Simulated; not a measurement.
All-electron atom: Fe2+ in [Ar] 3d6. Method: Dirac Kohn-Sham, LDA (Slater exchange, Perdew-Wang correlation), spin-unpolarised, spherical densities, point nucleus; open shells fill j = l - 1/2 first; computed with a radial shooting solver on a logarithmic mesh with Libxc functionals.

Normalised radial functions P(r) = r R(r) (large component), r in bohr:

```
   r/bohr * 4p1/2 (the largest magnitude, 0.633, reaches the edge; | marks zero)
 0.006493                             *
 0.009764                             *
  0.01457                             *
  0.02191                             |*
  0.03294                             | *
  0.04914                             |  *
   0.0739                             |    *
   0.1111                             |      *
   0.1658                             |      *
   0.2493                             |  *
   0.3749                       *     |
   0.5593                 *           |
   0.8411                     *       |
    1.265                             |      *
    1.887                             |                      *
    2.838                             |                          *
    4.267                             |               *
    6.366                             |   *
    9.573                             *
```

4p1/2 (empty): eigenvalue -14.398 eV, 2 radial nodes at r = 0.288, 1.07 bohr, <r> = 2.93 bohr, 90 % of the charge inside 4.34 bohr.

Time and hardware: the run behind this took 0.08 s on one thread (processor not recorded).
